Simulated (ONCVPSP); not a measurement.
## Building the ONCV potential for Zn (PBE, scalar-relativistic).

| Property | Result |
| --- | --- |
| Element | Zn |
| Generator | ONCVPSP 4.0.1 |
| Type | optimised norm-conserving Vanderbilt (ONCV) |
| Functional | PBE |
| Relativity | scalar-relativistic |
| Frozen core | [Ne] |
| Valence charge | 20 |
| Reference configuration | 3s2 3p6 3d10 4s1.75 4p0.25 |
| Partial waves | 3s+4s: rc 1.00 bohr, ncon 4, nbas 8, qcut 13 1/bohr, 2 projectors; 3p+4p: rc 1.40 bohr, ncon 4, nbas 7, qcut 11.6 1/bohr, 2 projectors; 3d: rc 0.75 bohr, ncon 3, nbas 7, qcut 14.1 1/bohr, 2 projectors, debl 0.8 Ha |
| Local potential | polynomial inside 0.65 bohr (lpopt 5, dvloc0 0 Ha) |
| Core correction | polynomial model core, fcfact 0.5 |

All-electron outer shells of the reference configuration (PBE, scalar-relativistic, ld1.x):

```
shell  level (eV)  outermost node (bohr)  outermost maximum (bohr)
   2s    -1158.92                   0.07                      0.19
   2p    -1004.62                      –                      0.15
   3s     -129.85                   0.28                      0.59
   3p      -84.02                   0.25                      0.59
   3d      -10.75                      –                      0.57
   4s       -6.38                   0.85                      2.09
   4p       -1.41                   0.92                      3.04
```

Q: Estimate the cutoffs (Ha) at which the residual kinetic energy of the hardest occupied pseudo-wave falls to 1 and 0.1 mHa per electron.

A: 241 Ha and 478 Ha.

Q: Does the potential have ghost states?

A: No bound ghost flagged; GHOST(+) flags only above 600 eV.

Q: Which valence shell sets the plane-wave cutoff?

A: 3d: 241 Ha for 1 mHa per electron, against 60 Ha for 3s.

Its largest configuration-test error is -13 meV (3s2 3p6 3d9 4s2 4p0). 1 of 4 tests not solved or not reliable.

Run time: the ONCVPSP run behind this took 4.2 s (wall time) on one thread (processor not recorded).
